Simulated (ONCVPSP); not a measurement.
Building the ONCV potential for Pd (Z = 46) (LDA (Perdew-Zunger), fully relativistic).

ONCVPSP 4.0.1 was run on this input:

```
# ATOM AND REFERENCE CONFIGURATION
# atsym  z   nc   nv     iexc    psfile
  Pd 46.00    6    3        3      upf
#
#   n    l    f
    1    0    2.00
    2    0    2.00
    2    1    6.00
    3    0    2.00
    3    1    6.00
    3    2   10.00
    4    0    2.00
    4    1    6.00
    4    2   10.00
#
# PSEUDOPOTENTIAL AND OPTIMIZATION
# lmax
    2
#
#   l,   rc,      ep,       ncon, nbas, qcut
    0    1.05    0.00    4    7    5.50
    1    1.20    0.00    5    9    7.10
    2    1.50    0.00    4    9   12.10
#
# LOCAL POTENTIAL
# lloc, lpopt,  rc(5),   dvloc0
    4    5    0.90    4.00
#
# VANDERBILT-KLEINMAN-BYLANDER PROJECTORs
# l, nproj, debl
    0    2    3.40
    1    2    3.10
    2    3    4.00
#
# MODEL CORE CHARGE
# icmod, fcfact, rcfact
    0    0.00    0.00
#
# LOG DERIVATIVE ANALYSIS
# epsh1, epsh2, depsh
   -5.00    5.00    0.04
#
# OUTPUT GRID
# rlmax, drl
    6.00    0.01
#
# TEST CONFIGURATIONS
# ncnf
    4
# nvcnf
#   n    l    f
    3
    4    0    2.00
    4    1    6.00
    4    2    9.00
#
    3
    4    0    2.00
    4    1    6.00
    4    2    8.00
#
    3
    4    0    2.00
    4    1    6.00
    4    2    7.00
#
    3
    4    0    1.00
    4    1    6.00
    4    2   10.00
#
```

Command:

```bash
oncvpspr.x < Pd.dat > Pd.out
```

Output (shortened: citation, most of the input echo, consistency checks and plot data are left out):

```
ONCVPSP  (Optimized Norm-Conservinng Vanderbilt PSeudopotential)
relativistic version 4.0.1

#   n    l    f        energy (Ha)
    1    0    2.00    -8.8647316D+02
    2    0    2.00    -1.2942784D+02
    2    1    6.00    -1.1427817D+02    -1.2012706D+02
    3    0    2.00    -2.3317721D+01
    3    1    6.00    -1.8623104D+01    -1.9642807D+01
    3    2   10.00    -1.1886728D+01    -1.2090264D+01
    4    0    2.00    -3.1380883D+00
    4    1    6.00    -1.8353013D+00    -2.0005429D+00
    4    2   10.00    -1.5228231D-01    -1.6840961D-01

Reference configufation results
  iterations    33
  all-electron total energy (Ha)   -5.04217862D+03

Begin loop to  construct optimized pseudo wave functions
and semi-local pseudopoentials for all angular momenta

   Wellstate for l =  0  n =  5 kap= -1
     eigenvalue =   0.2619
     asymptotic potential =   0.7619
     half-point radius =  2.4745

Calculating optimized projector #   1

 for l=   0

    Fraction of norm inside rc  0.661411
    Optimizing pswf for qcut=   5.50 a_B^-1,  ecut=  15.12 Ha
    Residual kinetic energy error=  1.19D-01 Ha

    Energy error per electron        Cutoff
         Ha          eV             Ha
         0.01000     0.27211       86.53
         0.00100     0.02721      110.03
         0.00010     0.00272      141.29

Calculating optimized projector #   2

 for l=   0

    Fraction of norm inside rc  0.064843
    Optimizing pswf for qcut=   5.50 a_B^-1,  ecut=  15.12 Ha
    Residual kinetic energy error=  3.44D-02 Ha

    Energy error per electron        Cutoff
         Ha          eV             Ha
         0.01000     0.27211       21.45
         0.00100     0.02721       78.11
         0.00010     0.00272      131.02
         0.00001     0.00027      169.15

   Wellstate for l =  1  n =  6 kap= -2
     eigenvalue =   1.2647
     asymptotic potential =   1.7647
     half-point radius =  4.1194

Calculating optimized projector #   1

 for l=   1

    Fraction of norm inside rc  0.694935
    Optimizing pswf for qcut=   7.08 a_B^-1,  ecut=  25.09 Ha
    Residual kinetic energy error=  7.86D-03 Ha

    Energy error per electron        Cutoff
         Ha          eV             Ha
         0.01000     0.27211       22.94
         0.00100     0.02721      139.09
         0.00010     0.00272      176.76
         0.00001     0.00027      195.88

Calculating optimized projector #   2

 for l=   1

    Fraction of norm inside rc  0.041126
    Optimizing pswf for qcut=   7.08 a_B^-1,  ecut=  25.09 Ha
    Residual kinetic energy error=  1.50D-03 Ha

    Energy error per electron        Cutoff
         Ha          eV             Ha
         0.01000     0.27211       11.05
         0.00100     0.02721       27.59
         0.00010     0.00272       67.88
         0.00001     0.00027      161.05

   Wellstate for l =  1  n =  6 kap=  1
     eigenvalue =   1.0995

Calculating optimized projector #   1

 for l=   1

    Fraction of norm inside rc  0.726691
    Optimizing pswf for qcut=   7.08 a_B^-1,  ecut=  25.09 Ha
    Residual kinetic energy error=  7.31D-03 Ha

    Energy error per electron        Cutoff
         Ha          eV             Ha
         0.01000     0.27211       21.57
         0.00100     0.02721      139.64
         0.00010     0.00272      177.27
         0.00001     0.00027      196.34

Calculating optimized projector #   2

 for l=   1

    Fraction of norm inside rc  0.039807
    Optimizing pswf for qcut=   7.08 a_B^-1,  ecut=  25.09 Ha
    Residual kinetic energy error=  1.37D-03 Ha

    Energy error per electron        Cutoff
         Ha          eV             Ha
         0.01000     0.27211       11.62
         0.00100     0.02721       27.28
         0.00010     0.00272       64.97
         0.00001     0.00027      155.31

   Wellstate for l =  2  n =  6 kap= -3
     eigenvalue =   3.8477
     asymptotic potential =   4.3477
     half-point radius =  2.8108

   Wellstate for l =  2  n =  7 kap= -3
     eigenvalue =   7.8477
     asymptotic potential =   8.3477
     half-point radius =  2.6525

Calculating optimized projector #   1

 for l=   2

    Fraction of norm inside rc  0.550927
    Optimizing pswf for qcut=  12.10 a_B^-1,  ecut=  73.26 Ha
    Residual kinetic energy error=  3.33D-08 Ha

    Energy error per electron        Cutoff
         Ha          eV             Ha
         0.01000     0.27211       24.85
         0.00100     0.02721       33.92
         0.00010     0.00272       42.50
         0.00001     0.00027       50.39

Calculating optimized projector #   2

 for l=   2

    Fraction of norm inside rc  0.108354
    Optimizing pswf for qcut=  12.10 a_B^-1,  ecut=  73.26 Ha
    Residual kinetic energy error=  2.07D-09 Ha

    Energy error per electron        Cutoff
         Ha          eV             Ha
         0.01000     0.27211       26.95
         0.00100     0.02721       35.97
         0.00010     0.00272       44.74
         0.00001     0.00027       52.53

Calculating optimized projector #   3

 for l=   2

    Fraction of norm inside rc  0.118037
    Optimizing pswf for qcut=  12.10 a_B^-1,  ecut=  73.26 Ha
    Residual kinetic energy error=  8.19D-08 Ha

    Energy error per electron        Cutoff
         Ha          eV             Ha
         0.01000     0.27211       31.93
         0.00100     0.02721       40.35
         0.00010     0.00272       49.01
         0.00001     0.00027       58.78

   Wellstate for l =  2  n =  6 kap=  2
     eigenvalue =   3.8316

   Wellstate for l =  2  n =  7 kap=  2
     eigenvalue =   7.8394

Calculating optimized projector #   1

 for l=   2

    Fraction of norm inside rc  0.567252
    Optimizing pswf for qcut=  12.10 a_B^-1,  ecut=  73.26 Ha
    Residual kinetic energy error=  2.01D-08 Ha

    Energy error per electron        Cutoff
         Ha          eV             Ha
         0.01000     0.27211       25.32
         0.00100     0.02721       34.37
         0.00010     0.00272       42.81
         0.00001     0.00027       50.46

Calculating optimized projector #   2

 for l=   2

    Fraction of norm inside rc  0.109580
    Optimizing pswf for qcut=  12.10 a_B^-1,  ecut=  73.26 Ha
    Residual kinetic energy error=  2.05D-09 Ha

    Energy error per electron        Cutoff
         Ha          eV             Ha
         0.01000     0.27211       27.33
         0.00100     0.02721       36.40
         0.00010     0.00272       45.17
         0.00001     0.00027       52.86

Calculating optimized projector #   3

 for l=   2

    Fraction of norm inside rc  0.119469
    Optimizing pswf for qcut=  12.10 a_B^-1,  ecut=  73.26 Ha
    Residual kinetic energy error=  7.75D-08 Ha

    Energy error per electron        Cutoff
         Ha          eV             Ha
         0.01000     0.27211       32.29
         0.00100     0.02721       40.79
         0.00010     0.00272       49.49
         0.00001     0.00027       59.04

Construct Vanderbilt / Kleinmman-Bylander projectors

B matrix Hermiticity error, ll=  0  kap= -1
   1   2    6.1818D-04

  Orthonormal projector coefficients  2.5568E+01  9.2341E+00

B matrix Hermiticity error, ll=  1  kap= -2
   1   2   -3.7962D-04

  Orthonormal projector coefficients  1.3252E+01  4.2436E+00

B matrix Hermiticity error, ll=  1  kap=  1
   1   2   -4.0818D-04

  Orthonormal projector coefficients  1.3012E+01  4.1517E+00

B matrix Hermiticity error, ll=  2  kap= -3
   1   2   -4.4398D-04
   1   3    5.7465D-04
   2   3    3.7209D-04

  Orthonormal projector coefficients  4.8609E+00  1.2269E+00  1.0713E-01

B matrix Hermiticity error, ll=  2  kap=  2
   1   2   -4.5346D-04
   1   3    5.8877D-04
   2   3    3.7684D-04

  Orthonormal projector coefficients  4.7724E+00  1.2027E+00  1.1086E-01

 Orthonormal scalar projector coefficients, l =  1
  1.3156E+01  4.2109E+00  1.6554E-02  8.3533E-04

 Orthonormal spin-orbit projector coefficients, l =  1
  6.6763E-01 -6.1661E-01  2.0621E-01 -3.6098E-02

 Orthonormal scalar projector coefficients, l =  2
  4.8249E+00  1.2173E+00  1.0894E-01  1.5591E-04  3.7744E-06  3.5365E-06

 Orthonormal spin-orbit projector coefficients, l =  2
  6.0022E-02 -3.4224E-02  1.6765E-02  1.2054E-03 -1.2632E-04 -7.5240E-05

Pseudoatom total energy -127.632424

Diagnostic tests using Vanderbilt-Kleinman-Bylander pseudopotentials
  relativistic with J = L +/- 1/2 projectors

   l  kap   rcore       rmatch      e in        delta e    norm test   slope test

   0  -1   1.0513254   1.0832460  -3.1380883  -0.0000583   1.0002094   1.0002502
   0  -1   1.0513254   1.0832460   0.2619117  -0.0000086   1.0005796   1.0005796

   1  -2   1.2063983   1.2430272  -1.8353013  -0.0000356   1.0001694   1.0002150
   1   1   1.2063983   1.2430272  -2.0005429  -0.0000060   1.0001839   1.0001917
   1  -2   1.2063983   1.2430272   1.2646987   0.0000149   1.0004988   1.0004988
   1   1   1.2063983   1.2430272   1.2473566   0.0000232   1.0005126   1.0005126

   2  -3   1.5052756   1.5509790  -0.1522823   0.0000020   1.0001027   1.0001634
   2   2   1.5052756   1.5509790  -0.1684096   0.0000202   1.0001141   1.0001180
   2  -3   1.5052756   1.5509790   3.8477177   0.0001216   1.0003641   1.0003641
   2   2   1.5052756   1.5509790   3.8394493   0.0001323   1.0003617   1.0003617
   2  -3   1.5052756   1.5509790   7.8477177   0.0003037   1.0005152   1.0005152
   2   2   1.5052756   1.5509790   7.8393231   0.0003107   1.0005171   1.0005171

Diagnostic tests using Vanderbilt-Kleinman-Bylander pseudopotentials
  relativistic with scalar and spin-orbit non-local projectors

   l  kap   rcore       rmatch      e in        delta e    norm test   slope test

   0  -1   1.0513254   1.0832460  -3.1380883  -0.0000583   1.0002094   1.0002502
   0  -1   1.0513254   1.0832460   0.2619117  -0.0000086   1.0005796   1.0005796

   1  -2   1.2063983   1.2430272  -1.8353013  -0.0002112   1.0001803   1.0001181
   1   1   1.2063983   1.2430272  -2.0005429  -0.0001874   1.0001961   1.0001084
   1  -2   1.2063983   1.2430272   1.2646987  -0.0002012   1.0004823   1.0004823
   1   1   1.2063983   1.2430272   1.2473566  -0.0001717   1.0004926   1.0004926

   2  -3   1.5052756   1.5509790  -0.1522823  -0.0000152   1.0000942   1.0001005
   2   2   1.5052756   1.5509790  -0.1684096   0.0000028   1.0001063   1.0000600
   2  -3   1.5052756   1.5509790   3.8477177   0.0001116   1.0003698   1.0003698
   2   2   1.5052756   1.5509790   3.8394493   0.0001214   1.0003675   1.0003675
   2  -3   1.5052756   1.5509790   7.8477177   0.0002623   1.0005161   1.0005161
   2   2   1.5052756   1.5509790   7.8393231   0.0002692   1.0005179   1.0005179

Ghost test for J = L + 1/2

 Testing for bound ghosts
   n   l    E NL Schr. Eq   E Basis Diag.   E Cutoff

   1   0       -3.138147       -3.137792    170.15

   2   1       -1.835337       -1.834901    271.61

   3   2       -0.152280       -0.143377    244.47

 Testing for highly-localized positive-energy ghosts
       l    <radius>/rc     E Basis Diag.   E Cutoff

       0        0.576671       11.361589    170.15  WARNING - GHOST(+)

Ghost test for J = L - 1/2

 Testing for bound ghosts
   n   l    E NL Schr. Eq   E Basis Diag.   E Cutoff

   1   0       -3.138147       -3.137792    170.15

   2   1       -2.000549       -2.000267    271.61

   3   2       -0.168389       -0.160497    244.47

 Testing for highly-localized positive-energy ghosts
       l    <radius>/rc     E Basis Diag.   E Cutoff

       0        0.576671       11.361589    170.15  WARNING - GHOST(+)

Test configuration 0

   n   l kap    f        eae           eps        diff
   1   0  -1  2.0000 -886.47316373
   2   0  -1  2.0000 -129.42783565
   2   1  -2  4.0000 -114.27816539
   2   1   1  2.0000 -120.12706179
   3   0  -1  2.0000  -23.31772122
   3   1  -2  4.0000  -18.62310426
   3   1   1  2.0000  -19.64280672
   3   2  -3  6.0000  -11.88672778
   3   2   2  4.0000  -12.09026359
   4   0  -1  2.0000   -3.13808832   -3.13814666   -5.83E-05
   4   1  -2  4.0000   -1.83530134   -1.83533695   -3.56E-05
   4   1   1  2.0000   -2.00054295   -2.00054893   -5.99E-06
   4   2  -3  6.0000   -0.15228231   -0.15228028    2.03E-06
   4   2   2  4.0000   -0.16840961   -0.16838945    2.02E-05

    Total energies and differences
      AE_ref= -5.04217862E+03  AE_tst= -5.04217862E+03  dif=  0.00E+00
      PS_ref= -1.27632424E+02  PS_tst= -1.27632424E+02  dif= -1.14E-13
      PSP excitation error=  1.14E-13

Test configuration 1

   n   l kap    f        eae           eps        diff
   1   0  -1  2.0000 -886.89010035
   2   0  -1  2.0000 -129.84693957
   2   1  -2  4.0000 -114.69706268
   2   1   1  2.0000 -120.54589126
   3   0  -1  2.0000  -23.73718623
   3   1  -2  4.0000  -19.04257211
   3   1   1  2.0000  -20.06225425
   3   2  -3  6.0000  -12.30628362
   3   2   2  4.0000  -12.50981510
   4   0  -1  2.0000   -3.55495080   -3.55490587    4.49E-05
   4   1  -2  4.0000   -2.24886100   -2.24885254    8.45E-06
   4   1   1  2.0000   -2.41508815   -2.41503329    5.49E-05
   4   2  -3  5.4000   -0.54004814   -0.54004820   -5.77E-08
   4   2   2  3.6000   -0.55783255   -0.55781098    2.16E-05

    Total energies and differences
      AE_ref= -5.04217862E+03  AE_tst= -5.04183342E+03  dif=  3.45E-01
      PS_ref= -1.27632424E+02  PS_tst= -1.27287238E+02  dif=  3.45E-01
      PSP excitation error=  9.87E-06

Test configuration 2

   n   l kap    f        eae           eps        diff
   1   0  -1  2.0000 -887.40601140
   2   0  -1  2.0000 -130.36709807
   2   1  -2  4.0000 -115.21691244
   2   1   1  2.0000 -121.06563359
   3   0  -1  2.0000  -24.25493440
   3   1  -2  4.0000  -19.56028537
   3   1   1  2.0000  -20.58006264
   3   2  -3  6.0000  -12.82453343
   3   2   2  4.0000  -13.02810217
   4   0  -1  2.0000   -4.06041643   -4.06017618    2.40E-04
   4   1  -2  4.0000   -2.74763430   -2.74752795    1.06E-04
   4   1   1  2.0000   -2.91585915   -2.91567897    1.80E-04
   4   2  -3  4.8000   -1.00545313   -1.00542035    3.28E-05
   4   2   2  3.2000   -1.02498796   -1.02492582    6.21E-05

    Total energies and differences
      AE_ref= -5.04217862E+03  AE_tst= -5.04105869E+03  dif=  1.12E+00
      PS_ref= -1.27632424E+02  PS_tst= -1.26512523E+02  dif=  1.12E+00
      PSP excitation error=  2.91E-05

Test configuration 3

psatom_r: WARNING lschvkbb convergence error n,l,kap,iter=   3   2  -3

ea(ii),et,emin,emax -1.522803E-01 -1.675083E-01 -1.675083E-01 -1.675083E-01
run_config_r: WARNING for fully non-local PS atom,
 WARNING no output for configuration 4

Test configuration 4

   n   l kap    f        eae           eps        diff
   1   0  -1  2.0000 -887.06171459
   2   0  -1  2.0000 -129.97246469
   2   1  -2  4.0000 -114.82525150
   2   1   1  2.0000 -120.67525881
   3   0  -1  2.0000  -23.86027208
   3   1  -2  4.0000  -19.16524533
   3   1   1  2.0000  -20.18540943
   3   2  -3  6.0000  -12.42682818
   3   2   2  4.0000  -12.63045352
   4   0  -1  1.0000   -3.62062033   -3.62198627   -1.37E-03
   4   1  -2  4.0000   -2.30520296   -2.30589155   -6.89E-04
   4   1   1  2.0000   -2.47430549   -2.47527675   -9.71E-04
   4   2  -3  6.0000   -0.57374192   -0.57360038    1.42E-04
   4   2   2  4.0000   -0.59249676   -0.59235807    1.39E-04

    Total energies and differences
      AE_ref= -5.04217862E+03  AE_tst= -5.03880963E+03  dif=  3.37E+00
      PS_ref= -1.27632424E+02  PS_tst= -1.24262704E+02  dif=  3.37E+00
      PSP excitation error= -7.33E-04
```

The run took about 4.9 s on one core of a shared server CPU.
